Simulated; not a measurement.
Compare A (`OC[SiH]1BO1`) with its isomer B (`O=CBO[SiH3]`).

Program: an electronic-structure code. Geometries: PBE0-D4/def2-TZVP. ΔE: electronic, gas phase. CBS: MP2 limit from def2 TZ/QZ plus the TZ coupled-cluster correction, frozen cores. DFT in def2-TZVPP. B3LYP here is the variant with VWN-RPA as its local correlation; programs differ in this. One conformer a species, not always the lowest.

A:

```xyz
10

O     0.2259   -0.6312    2.0050
C    -0.2163    0.4467    1.1925
Si    0.5721    0.3923   -0.5178
B    -0.3799    0.0246   -2.1253
O    -0.0314   -1.0257   -1.3700
H    -0.0163   -1.4560    1.5748
H    -1.3111    0.4705    1.1044
H     0.0755    1.3657    1.7087
H     2.0508    0.3277   -0.4148
H    -0.9691    0.0855   -3.1575
```

B:

Z-matrix (Å, degrees):
```
Si
O 1 1.678
H 1 1.480 2 111.0
H 1 1.480 2 111.0 3 -126.6
H 1 1.485 2 103.4 3 116.7
B 2 1.332 1 134.2 3 63.2
C 6 1.614 2 116.4 1 0.0
H 6 1.198 2 120.4 1 -180.0
O 7 1.213 6 118.7 2 0.1
H 7 1.112 6 122.5 2 -179.9
```

Which isomer does CCSD(T)/CBS put lower? Give the gap. (Estimate.)

The calculation gave: B, by 27.2 kcal/mol.

Give E(B) − E(A) in kcal/mol with PBE-D4, B2PLYP, PBE0-D4, CCSD/def2-TZVPP, HF/def2-TZVPP, B3LYP, ωB97M-V. (Estimate.)

Computed: PBE-D4 -20.4, B2PLYP -29.1, PBE0-D4 -22.2, CCSD/def2-TZVPP -29.8, HF/def2-TZVPP -41.1, B3LYP -28.7, ωB97M-V -26.6. None reverses the order clearly.

Largest T1 diagnostic: 0.015.

In def2-TZVPP, CCSD(T) changes the Hartree–Fock value by +12.6 kcal/mol (the triples alone add +1.3 kcal/mol) and MP2 changes it by +13.7 kcal/mol. From PBE to PBE0 (25 % exact exchange), in def2-TZVPP and without D4, E(B) − E(A) moves by −1.9 kcal/mol.

Wall-clock times of runs on species here (10 atoms): PBE-D4/def2-TZVPP single point (2 runs), 2.2 to 2.3 s each; PBE0-D4/def2-TZVPP single point (2 runs), 2.2 to 2.6 s each; B97M-V/def2-TZVPP single point, 8.5 s; PBE0-D4/def2-TZVP relaxation (2 runs), 24 to 48 s each; CCSD(T)/def2-TZVPP single point (2 runs), 1.7 to 1.8 min each; PBE0-D4/def2-TZVP vibrational analysis, 1.9 min. They ran on 4 threads of Arm Neoverse V1 (where recorded). Some hosts were shared, so the times are rough. The program was a development build.
